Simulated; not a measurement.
`C[SiH2]SB(O)O` + `[BH2][AlH][OH]` → `[BH2][AlH][O][SiH2]C` + `OB(O)S`  (ligand exchange at the Si–S bond)

Gas-phase electronic energies from the program, PBE0-D4/def2-TZVP geometries. CCSD(T)/CBS adds triple-zeta CCSD(T) − MP2 to the extrapolated MP2 energy (def2 sets, frozen cores). Functionals use def2-TZVPP. B3LYP here is the variant with VWN-RPA as its local correlation; programs differ in this. Each species was taken in one conformer, which may not be the lowest.

```
             level  ΔE (kJ/mol)  difference from CCSD(T)/CBS
            PBE-D4        -29.0                         13.4
         r2SCAN-D4        -40.6                          1.8
           PBE0-D4        -33.9                          8.5
          B3LYP-D4        -46.1                         -3.7
           ωB97X-V        -42.7                         -0.3
           ωB97M-V        -42.3                          0.1
            B2PLYP        -49.5                         -7.1
               PBE        -33.1                          9.3
            r2SCAN        -41.6                          0.8
              PBE0        -37.5                          4.9
             B3LYP        -52.8                        -10.4
     HF/def2-TZVPP        -69.7                        -27.3
    MP2/def2-TZVPP        -40.3                          2.1
SCS-MP2/def2-TZVPP        -48.2                         -5.8
   CCSD/def2-TZVPP        -50.1                         -7.7
CCSD(T)/def2-TZVPP        -45.4                         -3.0
     HF/def2-QZVPP        -71.9                        -29.5
    MP2/def2-QZVPP        -39.3                          3.1
SCS-MP2/def2-QZVPP        -47.1                         -4.7
      HF/CBS(def2)        -72.2                        -29.8
     MP2/CBS(def2)        -37.3                          5.1
    CCSD/CBS(def2)        -47.1                         -4.7
       CCSD(T)/CBS        -42.4                            0
```

Largest T1 diagnostic among the species: 0.012.

The D4 term adds +6.7 kJ/mol with B3LYP and +3.6 kJ/mol with PBE0; it sums over pairs of atoms, weighted by their polarisabilities, and B3LYP, whose exchange is more repulsive, gets the larger term. From PBE to PBE0 (25 % exact exchange), in def2-TZVPP and without D4, ΔE moves by −4.4 kJ/mol.

CCSD(T)/CBS has its own doubt, a few kJ/mol and more with outer-core shells, so smaller differences from it don't rank the levels.

Wall times of runs on species here (7 to 13 atoms): PBE-D4/def2-TZVPP single point (4 runs), 1.6 to 3.8 s each on 2 to 4 threads, plus one NVIDIA H100 GPU for one of the runs; r2SCAN-D4/def2-TZVPP single point (4 runs), 3.2 to 6 s each on 2 to 4 threads, plus one NVIDIA H100 GPU for one of the runs; MP2/def2-QZVPP single point (4 runs), 5.5 to 47 s each on 2 to 4 threads, plus one NVIDIA H100 GPU for one of the runs; PBE0-D4/def2-TZVP vibrational analysis (2 runs), 46 to 88 s each on 2 threads. They ran on various AMD EPYC, Arm Neoverse and Intel Xeon processors (where recorded). Some hosts and some GPUs were shared with other jobs. The program was a development build.
